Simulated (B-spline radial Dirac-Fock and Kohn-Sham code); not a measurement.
**Magnetic form factor of the 6d shell of Pu**

System: the Pu atom, [Rn] 5f4 6d2 7s2 (not the ground configuration).

Level of theory: Dirac-Fock densities; a radial atomic solver. ⟨j_K⟩ is the integral of the 6d radial density with the spherical Bessel function j_K(4πsr), s = sin θ/λ.

| s (Å⁻¹) | ⟨j0⟩ | ⟨j2⟩ | ⟨j4⟩ |
| --- | --- | --- | --- |
| 0 | 1.0000 | 0.0000 | 0.0000 |
| 0.05 | 0.8353 | 0.0631 | 0.0020 |
| 0.1 | 0.4937 | 0.1707 | 0.0210 |
| 0.15 | 0.2022 | 0.2191 | 0.0583 |
| 0.2 | 0.0378 | 0.1989 | 0.0926 |
| 0.25 | -0.0260 | 0.1459 | 0.1094 |
| 0.3 | -0.0349 | 0.0901 | 0.1080 |
| 0.35 | -0.0220 | 0.0460 | 0.0942 |
| 0.4 | -0.0051 | 0.0169 | 0.0748 |
| 0.45 | 0.0081 | 0.0008 | 0.0546 |
| 0.5 | 0.0156 | -0.0057 | 0.0365 |
| 0.6 | 0.0170 | -0.0039 | 0.0115 |
| 0.7 | 0.0100 | 0.0032 | 0.0003 |
| 0.8 | 0.0030 | 0.0079 | -0.0019 |
| 0.9 | -0.0011 | 0.0090 | -0.0002 |
| 1 | -0.0023 | 0.0075 | 0.0024 |
| 1.1 | -0.0017 | 0.0051 | 0.0044 |
| 1.2 | -0.0003 | 0.0027 | 0.0053 |
| 1.4 | 0.0021 | -0.0002 | 0.0046 |
| 1.6 | 0.0028 | -0.0007 | 0.0025 |

Radial moments of the shell: ⟨r²⟩ = 9.871, ⟨r⁴⟩ = 183.2, ⟨r⁶⟩ = 5976 in powers of bohr.

Values without a named source are computed, but for edge energies of neutral atoms, which are taken from tables.
